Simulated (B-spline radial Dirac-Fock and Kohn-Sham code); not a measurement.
## How the levels of californium move as electrons are removed

Model: relaxed Dirac-Fock hole states (ΔSCF) with Breit and QED corrections and a finite nucleus. Program: a radial atomic solver. Each ion is free and in its tabulated ground configuration. Correlation energy is missing from these numbers.

Reference: Cf⁵²⁺, [Kr] 4d10, with K (1s) 137572.0 eV, L3 (2p3/2) 22541.1 eV, M1 (3s) 9356.0 eV, M2 (3p1/2) 8947.7 eV, N2 (4p1/2) 3950.7 eV, Kα1 (K-L3) 115030.8 eV, Kβ1 (K-M3) 129876.4 eV, Lℓ (L3-M1) 13185.1 eV. Shifts from it, in eV (a dash: the subshell is empty, belongs to an open shell averaged over j, or its hole state is left out as unreliable):

```tsv
ion	configuration	K (1s)	L3 (2p3/2)	M1 (3s)	M2 (3p1/2)	N2 (4p1/2)	Kα1	Kβ1	Lℓ
Cf⁵³⁺	[Kr] 4d9	+110.0	+108.1	+97.7	+98.7	+78.4	+1.90	+13.60	+10.37
Cf⁵⁴⁺	[Kr] 4d8	+221.2	+217.3	+196.3	+198.2	+157.3	+3.87	+27.56	+21.00
Cf⁵⁵⁺	[Kr] 4d7	+333.6	+327.7	+295.8	+298.7	+236.8	+5.92	+41.89	+31.90
Cf⁵⁶⁺	[Kr] 4d6	+447.2	+439.2	+396.1	+400.1	+316.9	+8.05	+56.60	+43.06
Cf⁵⁷⁺	[Kr] 4d5	+562.1	+551.8	+497.3	+502.4	+397.6	+10.26	+71.67	+54.49
Cf⁵⁸⁺	[Kr] 4d4	+678.2	+665.6	+599.5	+605.7	+478.9	+12.55	+87.12	+66.18
Cf⁵⁹⁺	[Kr] 4d3	+795.5	+780.6	+702.4	+709.8	+560.7	+14.92	+102.95	+78.15
Cf⁶⁰⁺	[Kr] 4d2	+914.1	+896.7	+806.3	+814.8	+643.1	+17.37	+119.15	+90.38
Cf⁶¹⁺	[Kr] 4d1	+1033.8	+1013.9	+911.0	+920.8	+726.1	+19.91	+135.74	+102.88
```

Over this range K (1s) moves by +1033.8 eV and Kα1 by +19.9 eV: a line is a difference of two levels that shift in the same direction.

Values without a named source are computed, but for edge energies of neutral atoms, which are taken from tables.
